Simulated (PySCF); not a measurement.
$^{29}$Si chemical shifts

Computational details: structure optimised with GFN2-xTB, GIAO PBE0/pcSseg-1 shieldings, in PySCF 2.14.0 with density-fitted response routines (non-relativistic, one conformer, equivalent nuclei averaged, no solvent).

Shieldings were converted by a linear fit to measured shifts: $^{29}$Si: δ = 279.94 − 0.822σ (rms 8.9 ppm, 72 shifts, 25.8 ppm with the 6 outliers that the fit left out vs TMS, solution or neat liquid). A few per cent of atoms miss by over 2 rms, more outside the fitted compound classes.

Question: Give the $^{29}$Si shifts of `COC(=O)/C([SiH3])=C\[SiH3]`, `CC(=O)[Si@@H]1C[C@H]1O[SiH3]`, `C#CCCO[SiH2]O[SiH3]`, `C[SiH2]CS[Si@@H](O)C(C)=O`, `C#CC[SiH2]O[SiH2]OC`, `CS[Si@@H](O)O[C@@H]1[SiH2][C@H]1C`, `C=C(OC)[Si@@H](O[SiH3])SC`, `C=C([Si@@H](O)C[SiH3])[S@](C)=O`, `C#C[C@@H]1C[SiH2][C@@H](F)[C@@H]1[SiH2]F`, `CO[Si@@H](O)/C=C/[SiH2]SC`, `C[SiH2]CS[Si@@H](O)S`.

Answer: 
```
                                                                  compound                                            environment  δ (ppm)
                 [CH3:1][O:2][C:3](=[O:4])/[C:5]([SiH3:6])=[CH:7]\[SiH3:8]                          Si6: silicon bonded to C, 3 H    -68.2
                 [CH3:1][O:2][C:3](=[O:4])/[C:5]([SiH3:6])=[CH:7]\[SiH3:8]                          Si8: silicon bonded to C, 3 H    -78.7
                [CH3:1][C:2](=[O:3])[Si@@H:4]1[CH2:5][C@H:6]1[O:7][SiH3:8]                          Si8: silicon bonded to O, 3 H    -36.8
                [CH3:1][C:2](=[O:3])[Si@@H:4]1[CH2:5][C@H:6]1[O:7][SiH3:8]    Si4: silicon bonded to 3 C, H, in a 3-membered ring   -119.8
                      [CH:1]#[C:2][CH2:3][CH2:4][O:5][SiH2:6][O:7][SiH3:8]                        Si6: silicon bonded to 2 O, 2 H    -39.8
                      [CH:1]#[C:2][CH2:3][CH2:4][O:5][SiH2:6][O:7][SiH3:8]                          Si8: silicon bonded to O, 3 H    -43.9
          [CH3:1][SiH2:2][CH2:3][S:4][Si@@H:5]([OH:6])[C:7]([CH3:8])=[O:9]                      Si5: silicon bonded to C, O, S, H    -33.6
          [CH3:1][SiH2:2][CH2:3][S:4][Si@@H:5]([OH:6])[C:7]([CH3:8])=[O:9]                        Si2: silicon bonded to 2 C, 2 H    -39.7
                      [CH:1]#[C:2][CH2:3][SiH2:4][O:5][SiH2:6][O:7][CH3:8]                       Si4: silicon bonded to C, O, 2 H    -27.4
                      [CH:1]#[C:2][CH2:3][SiH2:4][O:5][SiH2:6][O:7][CH3:8]                        Si6: silicon bonded to 2 O, 2 H    -37.7
        [CH3:1][S:2][Si@@H:3]([OH:4])[O:5][C@@H:6]1[SiH2:7][C@H:8]1[CH3:9]                       Si3: silicon bonded to 2 O, S, H    -31.4
        [CH3:1][S:2][Si@@H:3]([OH:4])[O:5][C@@H:6]1[SiH2:7][C@H:8]1[CH3:9]  Si7: silicon bonded to 2 C, 2 H, in a 3-membered ring   -114.9
           [CH2:1]=[C:2]([O:3][CH3:4])[Si@@H:5]([O:6][SiH3:7])[S:8][CH3:9]                      Si5: silicon bonded to C, O, S, H    -19.4
           [CH2:1]=[C:2]([O:3][CH3:4])[Si@@H:5]([O:6][SiH3:7])[S:8][CH3:9]                          Si7: silicon bonded to O, 3 H    -44.5
      [CH2:1]=[C:2]([Si@@H:3]([OH:4])[CH2:5][SiH3:6])[S@:7]([CH3:8])=[O:9]                       Si3: silicon bonded to 2 C, O, H    -18.6
      [CH2:1]=[C:2]([Si@@H:3]([OH:4])[CH2:5][SiH3:6])[S@:7]([CH3:8])=[O:9]                          Si6: silicon bonded to C, 3 H    -70.9
[CH:1]#[C:2][C@@H:3]1[CH2:4][SiH2:5][C@@H:6]([F:7])[C@@H:8]1[SiH2:9][F:10]                       Si9: silicon bonded to C, F, 2 H      0.4
[CH:1]#[C:2][C@@H:3]1[CH2:4][SiH2:5][C@@H:6]([F:7])[C@@H:8]1[SiH2:9][F:10]  Si5: silicon bonded to 2 C, 2 H, in a 5-membered ring    -36.0
          [CH3:1][O:2][Si@@H:3]([OH:4])/[CH:5]=[CH:6]/[SiH2:7][S:8][CH3:9]                       Si7: silicon bonded to C, S, 2 H    -31.3
          [CH3:1][O:2][Si@@H:3]([OH:4])/[CH:5]=[CH:6]/[SiH2:7][S:8][CH3:9]                       Si3: silicon bonded to C, 2 O, H    -39.7
                        [CH3:1][SiH2:2][CH2:3][S:4][Si@@H:5]([OH:6])[SH:7]                       Si5: silicon bonded to O, 2 S, H     -5.6
                        [CH3:1][SiH2:2][CH2:3][S:4][Si@@H:5]([OH:6])[SH:7]                        Si2: silicon bonded to 2 C, 2 H    -39.9
```

Time and hardware: 11 timed runs behind this (PBE0/pcSseg-1 NMR shielding; inputs of 17 to 21 atoms) took 38 s to 2.1 min of wall time each (median 83 s), on one thread of various Arm Neoverse processors. The hosts were shared, so the times are rough.
